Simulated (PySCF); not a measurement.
## `F[P](F)(F)->[Ni+]12([Cl])<-[CH2]=[CH]->1[CH2-]->2`, C$_{3}$H$_{5}$ClF$_{3}$NiP

Geometry:
| atom | x (Å) | y (Å) | z (Å) |
| --- | --- | --- | --- |
| Ni1 | 0.198 | -0.281 | -0.218 |
| C2 | -0.607 | 0.747 | 1.302 |
| C3 | 0.702 | 0.367 | 1.619 |
| C4 | 1.053 | -0.979 | 1.422 |
| H5 | -1.428 | 0.050 | 1.490 |
| H6 | -0.885 | 1.794 | 1.322 |
| H7 | 1.471 | 1.118 | 1.777 |
| H8 | 0.316 | -1.763 | 1.628 |
| H9 | 2.087 | -1.287 | 1.527 |
| Cl10 | 1.093 | -1.549 | -1.593 |
| P11 | -0.745 | 0.301 | -2.000 |
| F12 | 0.145 | 0.823 | -3.190 |
| F13 | -1.865 | 1.431 | -2.244 |
| F14 | -1.535 | -0.772 | -2.841 |

Computed with GIAO PBE0/def2-SVP (def2-TZVP on Ni) magnetisability, rotational g tensor and spin-rotation constants, non-relativistic, gas phase in PySCF 2.14.0. Geometry: GFN2-xTB.

Task: What are the magnetisability and the molar susceptibility?

Result: Isotropic -1601 × 10⁻³⁰ J/T², or -96.4 × 10⁻⁶ cm³/mol; principal values -1792, -1547, -1464 × 10⁻³⁰ J/T², anisotropy 296 × 10⁻³⁰ J/T² (root of half the summed squared differences of the principal values). The susceptibility is in cgs units.

Task: Split it along the inertial axes a, b, c into diamagnetic and paramagnetic parts about the centre of mass, with the quadrupole moment.

Result: 
```csv
axis,χ (10⁻⁶ cm³/mol),diamagnetic (10⁻⁶ cm³/mol),paramagnetic (10⁻⁶ cm³/mol),summed x² of all electrons (Å²),quadrupole Θ (D Å)
a,-93.6,-818.5,724.9,312.8,+3.08
b,-94.7,-1524.2,1429.5,146.4,-5.03
c,-100.9,-1948.2,1847.3,46.5,+1.95
```
Anisotropies 2χaa − χbb − χcc = +8.5 and 2χbb − χaa − χcc = +5.1 × 10⁻⁶ cm³/mol. Θ is traceless in Buckingham's convention.

Task: And the rotational g tensor?

Result: 
| axis | rotational constant (GHz) | g | nuclear part | electronic part |
| --- | --- | --- | --- | --- |
| a | 1.6010 | -0.0259 | 0.5194 | -0.5452 |
| b | 0.7888 | -0.0106 | 0.5192 | -0.5298 |
| c | 0.6056 | -0.0075 | 0.5181 | -0.5256 |

Asymmetric top; isotopes 12C, 35Cl, 19F, 1H, 58Ni, 31P; no vibrational averaging.

Timing: the PySCF run behind this (14 atoms in its input) took 81 s of wall time on one thread of Intel Xeon Platinum 8488C, with a peak memory of 1.3 GiB. The host was shared with other jobs, which can slow a run.
